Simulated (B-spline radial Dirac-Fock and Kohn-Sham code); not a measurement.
Level of theory: relaxed Dirac-Fock hole states (ΔSCF) with Breit and QED corrections and a finite nucleus; a radial atomic solver. Free atoms and ions in their tabulated ground configurations, energies from the vacuum level.

Q: Order these levels by binding energy, lowest first.
A. Hg²⁺ 5d3/2
B. Zn⁺ 3d3/2
C. Zn⁺ 4s
D. Ga⁺ 3d5/2
E. La⁺ 5p1/2
F. Sg⁺ 6d

A: F (15.36 eV), C (16.83 eV), B (25.36 eV), E (32.65 eV), D (34.29 eV), A (34.86 eV).

Values without a named source are computed, but for edge energies of neutral atoms, which are taken from tables.
